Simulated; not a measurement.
A nudged elastic band was laid between two geometries of F3GeH + H2S (8 atoms, charge 0, multiplicity 1).

Method: RKS B3LYP-D4/def2-SVP.

```
movable images  : 7
climbing image  : yes
spring          : 5.0 eV/Å²
optimiser       : quadratic models (default)
start path      : through a guess of the saddle point
force threshold : 0.05 eV/Å
iteration limit : 60
end points      : relaxed
```

First end point:

```xyz
8
Properties=species:S:1:pos:R:3
Ge -0.601 -1.021 0.201
H 0.553 -1.490 1.062
F -0.239 -0.835 -1.476
F -1.881 -2.177 0.232
F -1.345 0.447 0.721
H 0.687 2.155 0.530
S 1.711 1.471 -0.029
H 1.115 1.450 -1.241
```

Last end point:

```xyz
8
Properties=species:S:1:pos:R:3
Ge -0.680 -0.126 -0.394
H 1.693 -1.171 1.318
F 0.140 -1.615 -0.667
F -1.602 -0.382 1.035
F -1.823 0.070 -1.668
H 1.743 -0.654 1.874
S 0.668 1.599 -0.324
H -0.139 2.279 -1.174
```

(1) Which bonds break or form, and what moves?

(2) What energy profile does the band end with?

(3) What is the geometry of the highest image?

The band took 26 iterations and of the order of 19 core-minutes.

Results:

(1) Bonds broken: Ge1–H2, H6–S7. Bonds formed: Ge1–S7, H2–H6. F3GeH + H2S becomes F3GeHS + H2.

(2) The run converged. The highest image is number 4 of 0 to 8, 2.27 eV above the first end and 2.25 eV above the last; the last end lies 0.02 eV above the first. Neighbouring images differ by up to 2.0 eV, so the band resolves the path poorly. A vibrational analysis at the climbing image gives one clearly imaginary mode, 1414i cm⁻¹: a first-order saddle point. The orbitals stay closed-shell, which can raise the energy where a bond breaks towards radicals; this wasn't checked here.

```tsv
image	path coordinate (Å)	energy (eV)	Ge1–H2 (Å)	H6–S7 (Å)	Ge1–S7 (Å)
0	0.00	0.00	1.51	1.35	3.41
1	1.14	0.04	1.52	1.35	3.38
2	2.28	0.06	1.52	1.35	3.40
3	3.43	0.28	1.52	1.35	3.15
4	4.57	2.27	1.80	1.73	2.45
5	5.97	0.32	2.82	2.58	2.21
6	7.36	0.04	3.42	3.65	2.19
7	8.77	0.02	3.16	3.33	2.19
8	10.17	0.02	3.11	3.33	2.19
```

(3) 
```xyz
8
Properties=species:S:1:pos:R:3
Ge -0.490 -0.491 -0.106
H 0.736 -0.482 1.206
F -0.176 -1.549 -1.433
F -1.312 -1.599 0.953
F -1.765 0.672 -0.255
H 1.220 0.186 0.636
S 1.214 1.122 -0.814
H 0.573 2.140 -0.188
```

Time of the run: 9.6 min on 2 threads of Arm Neoverse V1 (shared host), peak memory 0.29 GiB.
